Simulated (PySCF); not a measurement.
Highest occupied level (eV) of eight compounds of closed-shell metals: PBE beside B3LYP, computed with PySCF for isolated molecules in the bases named; differences from unrounded values. The eight are the first of their class met in an unordered collection, after screening for sound electronic states; none was chosen by its value. Each molecule has one DFT geometry for both levels.

```tsv
molecule	basis	B3LYP
Al(H)(Me)2(NH3) (C2H10AlN), SMILES N.[CH3][AlH][CH3] (of its parts, which are bonded in the computed structure), neutral, multiplicity 1	def2-TZVP	-6.69
GaHBr2, SMILES [Br][GaH][Br]	def2-TZVPD	-8.25
Al(Cl)(OH)2(NH3) (AlClH5NO2), SMILES N.[OH][Al]([OH])[Cl] (of its parts, which are bonded in the computed structure), neutral, multiplicity 1	def2-TZVP	-7.57
Al(Cl)2(Me)(OH2) (CH5AlCl2O), SMILES O.[CH3][Al]([Cl])[Cl] (of its parts, which are bonded in the computed structure), neutral, multiplicity 1	def2-TZVP	-8.00
Ga(H)2(Me)(NH3) (CH8GaN), SMILES N.[CH3][GaH2] (of its parts, which are bonded in the computed structure), neutral, multiplicity 1	def2-TZVPD	-6.90
Al(CF3)(OH)2 (CH₂AlF₃O₂), SMILES [OH][Al]([OH])[C](F)(F)F	def2-TZVP	-8.90
Ga(F)(Cl)(Et) (C2H5ClFGa), SMILES C[CH2][Ga]([F])[Cl]	def2-TZVP	-8.38
C3H9Ga, SMILES CC[CH2][GaH2]	def2-TZVP	-7.33
```

Problem. Estimate the PBE values and say how PBE differs from B3LYP over the set. (An estimate is asked for; the answer gives what the named calculation found.)

Solution. 
| molecule | PBE | difference |
|---|---|---|
| Al(H)(Me)2(NH3) (C2H10AlN), SMILES N.[CH3][AlH][CH3] (of its parts, which are bonded in the computed structure), neutral, multiplicity 1 | -5.64 | 1.05 |
| GaHBr2, SMILES [Br][GaH][Br] | -7.26 | 0.99 |
| Al(Cl)(OH)2(NH3) (AlClH5NO2), SMILES N.[OH][Al]([OH])[Cl] (of its parts, which are bonded in the computed structure), neutral, multiplicity 1 | -6.22 | 1.34 |
| Al(Cl)2(Me)(OH2) (CH5AlCl2O), SMILES O.[CH3][Al]([Cl])[Cl] (of its parts, which are bonded in the computed structure), neutral, multiplicity 1 | -6.93 | 1.07 |
| Ga(H)2(Me)(NH3) (CH8GaN), SMILES N.[CH3][GaH2] (of its parts, which are bonded in the computed structure), neutral, multiplicity 1 | -5.91 | 0.99 |
| Al(CF3)(OH)2 (CH₂AlF₃O₂), SMILES [OH][Al]([OH])[C](F)(F)F | -7.50 | 1.40 |
| Ga(F)(Cl)(Et) (C2H5ClFGa), SMILES C[CH2][Ga]([F])[Cl] | -7.31 | 1.07 |
| C3H9Ga, SMILES CC[CH2][GaH2] | -6.35 | 0.98 |
PBE lies below B3LYP in 0 and above it in 8 of the eight; the mean signed difference is 1.11 and the largest 1.40 eV.
